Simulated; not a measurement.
# Energy profile

The step: C₂H₇BO ([CH3][BH][O][CH3]) → CH₃BO ([BH]1[CH2][O]1) + CH₄; bonds formed: B1–C4, C2–H5; bonds broken: B1–C2, C4–H5 (atoms numbered as in the saddle structure below).

```tsv
atom	x (Å)	y (Å)	z (Å)
B1	-0.4930	0.0415	0.5178
C2	1.2502	-0.2519	0.4905
O3	-1.2297	-0.9531	-0.1772
C4	-1.1555	0.2334	-0.9277
H5	0.3909	0.4966	-0.2867
H6	-0.8026	0.6394	1.5000
H7	1.8698	0.5529	0.8838
H8	1.7038	-0.6945	-0.3994
H9	1.1824	-1.0389	1.2428
H10	-0.6631	0.1255	-1.8957
H11	-2.0531	0.8488	-0.9481
```

Electronic energies by CCSD(T) at an estimated basis limit (MP2 extrapolated from triple and quadruple zeta, plus CCSD(T) − MP2 in triple zeta), on PBE0-D4/def2-TZVP structures; C$_{2}$H$_{7}$BO, singlet; no counterpoise correction. Computed with an electronic-structure code (basis: def2-TZVPP and def2-QZVPP); correlated methods freeze the cores. Extrapolation: Hartree–Fock as exp(−7.88 √X), correlation as X^−2.97.

Question: Give the profile in kcal/mol, counted from the start structure. (To be estimated.)

Answer: Computed:
```json
{"point": "start structure", "kcal/mol": "0.00"}
{"point": "saddle", "kcal/mol": "71.39"}
{"point": "end structure", "kcal/mol": "36.20"}
{"point": "separated: CH$_{3}$BO (linked as [BH]1[CH2][O]1; B1, O3, C4, H6, H10, H11; singlet) + CH$_{4}$ (C2, H5, H7, H8, H9; singlet)", "kcal/mol": "37.40"}
```

The T1 diagnostic stays at or below 0.017.

For scale, one of the runs: CCSD(T)/def2-TZVPP, 222 basis functions, launched by `dft run in.yaml --threads 4 --pin off --events-out ev --progress --plain --max-ram 9574MiB`. Time: 65 s of wall clock on 4 CPU threads of an Arm Neoverse V1; the host was shared. Peak host memory: 3.7 GiB.
